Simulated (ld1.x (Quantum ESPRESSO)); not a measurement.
Pseudopotential generation for Ba: PAW, PBE, scalar-relativistic.

Ba (Z = 56), PAW, made with ld1.x (Quantum ESPRESSO) 7.5 (PBE, scalar-relativistic). Core [Kr] 4d10, reference 5s2 5p6 5d0 6s2 6p0. Waves: 5s (bound): rcut 2.40, rcutus 3.05 bohr; 6s (bound): rcut 2.40, rcutus 3.05 bohr; 5p (bound): rcut 3.10, rcutus 3.55 bohr; 6p (bound, empty): rcut 3.10, rcutus 3.55 bohr; 5d (bound, empty): rcut 2.95, rcutus 3.90 bohr; 5d channel at 0.3 Ry: rcut 2.95, rcutus 3.90 bohr. Local part: all-electron potential smoothed inside 2.40 bohr (lloc = -1). Core correction: Bessel-smoothed model core, default radius (core density twice the valence density). Augmentation charge: BG, radius 2.35 bohr.

What the tests gave:

```
Configuration tests                       : test run stopped at test 1 of 7 (negative rho)
Lowest eigenvalue of the overlap operator : -0.37 (p channel); it is negative, so in a basis up to 400 Ry S is not positive definite and the file is unfit for use
```

The ghost test of this file was not conclusive. Its overlap operator is not positive definite in a basis up to 400 Ry (lowest eigenvalue p -0.37), so the file is unfit for use: the generalised eigenproblem breaks down once the basis is large enough, and its test numbers describe a broken file.

Generation and tests took about 1.3 s on one core of a shared server CPU.
